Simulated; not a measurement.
Computed with an electronic-structure code on PBE0-D4/def2-TZVP structures; ΔE is electronic, products minus reactants. CBS: MP2 limit from def2 TZ/QZ plus the TZ coupled-cluster correction, frozen cores. This one scheme is used for every species. DFT in def2-TZVPP. HSE06 is defined as in plane-wave codes. One conformer a species, not always the lowest.

`O=[CH][AlH][OH]` + H₂O → `[OH][AlH][OH]` + `C=O`  (formal hydrolysis of the Al–C bond)

(1) Is it downhill or uphill in electronic energy at CCSD(T)/CBS, and by how much? (Best estimate.)

(2) What do these levels give: r2SCAN0-D4, HSE06-D4, BHLYP-D4, r2SCANh, r2SCAN0, HSE06, BHLYP, HF/def2-TZVPP, MP2/def2-TZVPP, SCS-MP2/def2-TZVPP, HF/def2-QZVPP, HF/CBS(def2)? (Best estimate.)

Largest T1 diagnostic among the species: 0.015.

Answers

(1) Computed: Downhill: ΔE = -155.9 kJ/mol.

(2) Computed: r2SCAN0-D4 -161.3, HSE06-D4 -150.2, BHLYP-D4 -163.6, r2SCANh -160.8, r2SCAN0 -161.8, HSE06 -151.3, BHLYP -165.6, HF/def2-TZVPP -170.9, MP2/def2-TZVPP -164.4, SCS-MP2/def2-TZVPP -164.7, HF/def2-QZVPP -171.4, HF/CBS(def2) -171.4 kJ/mol.

In def2-TZVPP, CCSD(T) changes the Hartree–Fock value by +12.3 kJ/mol (the triples alone add +2.2 kJ/mol) and MP2 changes it by +6.5 kJ/mol. At CCSD(T), def2-SVP lies −6.8 kJ/mol from the extrapolated value and def2-TZVPP −2.6 kJ/mol.

Wall times of runs on species here (3 to 7 atoms): CCSD(T)/def2-SVP single point (4 runs), 0.15 to 1.7 s each on 2 to 4 threads; HSE06-D4/def2-TZVPP single point, 0.45 s on 2 threads; PBE0-D4/def2-TZVP relaxation (4 runs), 0.8 to 21 s each on 2 to 4 threads; MP2/def2-QZVPP single point, 13 s on 2 threads. They ran on Arm Neoverse V1 or Intel Xeon 6975P-C (where recorded). Some hosts were shared, and the program was a development build.
